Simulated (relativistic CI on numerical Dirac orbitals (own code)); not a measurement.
Line list: Forbidden lines, Db91+

These numbers are calculated, not measured: Dirac-Coulomb-Breit CI, separate exchange-only KLI orbitals for each configuration, a model potential for QED, unscaled Slater integrals (own radial code, finite nucleus).

Configuration list (outside the closed core [Ne]): 3s2.3p2, 3s2.3p.3d, 3s.3p3, 3s2.3d2, 3p4, 3s.3p2.3d, 3p2.3d2, 3s.3p.3d2, 3p3.3d, 3s2.3d.4s, 3s2.3d.4p, 3s2.3p.4s, 3s2.3p.4p, 3s.3p.3d.4s, 3p3.4s, 3s2.3p.4d, 3s.3p.3d.4p, 3s2.3p.4f, 3p3.4p, 3s.3p2.4s, 3p2.3d.4s, 3s.3p2.4p, 3p2.3d.4p, 3s.3p2.4d, 3s2.4s2, 3s.3p2.4f, 3s2.3p.5s, 3s2.4s.4p, 3s2.3p.5p, 3s2.3p.5d, 3s2.4p2, 3s2.3p.5f, 3s2.3p.5g, 3s.3p.4s2, 3s.3p.4s.4p, 3s.3p2.5s. Levels of other configurations are missing.

```csv
λ vac (Å),Lower,Upper,Type,A (s⁻¹),gf,Branching (%)
3.8900,3s2.3p2 3P_0 [1],3s.3p2.3d 3D_2 [13],E2,5.67e+10,6.43e-04,2.7
4.4346,3s.3p2.3d 3D_2 [9],3p2.3d2 3P_0 [79],E2,4.69e+10,1.38e-04,8.4
4.4831,3s.3p2.3d 3D_1 [8],3p2.3d2 3F_2 [78],E2,1.39e+10,2.09e-04,2.6
4.5038,3s.3p2.3d 3D_2 [9],3p2.3d2 3F_2 [78],E2,3.01e+10,4.58e-04,5.7
4.5174,3s2.3p2 3P_0 [1],3s.3p2.3d 3D_2 [9],E2,1.57e+10,2.41e-04,10.3
4.5318,3s2.3p.3d 3F°_2 [6],3s.3p.3d2 3G°_3 [50],E2,2.10e+10,4.53e-04,3.9
4.5557,3s2.3p2 1D_2 [3],3s.3p2.3d 3G_4 [30],E2,1.24e+10,3.46e-04,5.6
5.8098,3s2.3p2 3P_1 [2],3s2.3p2 1S_0 [15],M1,7.72e+10,3.91e-04,46.8
5.8442,3s2.3p2 1D_2 [3],3s2.3p2 1S_0 [15],E2,1.28e+10,6.57e-05,7.8
5.8982,3s2.3p2 3P_1 [2],3s2.3p2 3P_2 [14],M1,3.73e+10,9.72e-04,18.1
5.9337,3s2.3p2 1D_2 [3],3s2.3p2 3P_2 [14],E2,8.50e+09,2.24e-04,4.1
5.9337,3s2.3p2 1D_2 [3],3s2.3p2 3P_2 [14],M1,3.72e+10,9.83e-04,18.1
5.9406,3s2.3p2 3P_0 [1],3s2.3p2 1D_2 [3],E2,4.82e+09,1.28e-04,100.0
5.9766,3s2.3p2 3P_0 [1],3s2.3p2 3P_1 [2],M1,4.89e+10,7.85e-04,100.0
6.0012,3s2.3p.3d 3P°_2 [10],3s2.3p.3d 3F°_4 [42],E2,3.61e+09,1.75e-04,4.4
6.0070,3s.3p2.3d 3D_2 [9],3s.3p2.3d 3G_4 [30],E2,5.13e+09,2.50e-04,2.3
6.0139,3s2.3p.3d 3F°_3 [11],3s2.3p.3d 3F°_4 [42],E2,1.95e+09,9.51e-05,2.4
6.0139,3s2.3p.3d 3F°_3 [11],3s2.3p.3d 3F°_4 [42],M1,3.72e+10,1.81e-03,45.4
6.0601,3s.3p2.3d 3D_3 [12],3s.3p2.3d 3G_5 [56],E2,4.59e+09,2.78e-04,8.1
6.0888,3s.3p2.3d 3D_1 [8],3s.3p2.3d 5D_0 [27],M1,4.02e+10,2.24e-04,8.8
6.1342,3s.3p.3d2 3G°_5 [109],3s.3p.3d2 5G°_6 [241],M1,3.68e+10,2.70e-03,2.4
6.1676,3s.3p2.3d 3D_3 [12],3s.3p2.3d 5D_4 [53],M1,3.90e+10,2.00e-03,9.9
```

Terms are leading LS components. Brackets give the number of a level in order of energy, since labels repeat. The list gives strong lines, with weight on those to low levels, among the lowest 400 of 1108 levels, so that lines to higher ones, which can be the strongest, are missing. Levels whose partners in the same complex of configurations lie outside the list can be far off, and so can their lines. Rates are taken at the computed energies, electric ones in the length gauge.

At this charge energies of transitions that change n are usually good to better than 1 %, and those within a shell (Δn = 0) to a few per cent.

LS names give the leading component of a level, which can be under half, so a name can repeat, a term be missing and a line seem to break the LS rules.

Time and hardware: the run behind this took 3.1 s of wall time on one thread (processor not recorded).
